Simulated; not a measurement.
Trial structure: PtCl2, multiplicity 1.

```xyz
3

Pt    -0.0317    -0.0125    -0.3810
Cl     2.3030     0.0421     0.2264
Cl    -2.2714    -0.0296     0.1547
```
Charge 0, spin multiplicity 1.

Task: Does this structure survive relaxation with PBE0/def2-TZVP with def2 ECPs, unrestricted, and what comes out?

Result: After 6 energy evaluations the energy has fallen by 0.74 eV and the intended bonds are there, in a shape that is linear. The end point (D∞h): minimum.

Final geometry:
Bonds (Å): Pt1–Cl2 2.153, Pt1–Cl3 2.153; angles (°): Cl2–Pt1–Cl3 180.0.

At this level the state lies 0.266 eV above the end found at multiplicity 3. With <S²> = 1.01, this M_S = 0 solution mixes singlet and triplet and is not a pure singlet. Spin–orbit coupling is left out, which matters for heavy atoms. Bonds are judged by distance (1.2 times the sum of covalent radii, 1.32 for bridging hydrogen, 1.5 where pieces are held stiffly; atoms across a flat four-ring of two O, N, S or halogen bridges, and doubly bridged s-block atoms, are not joined).
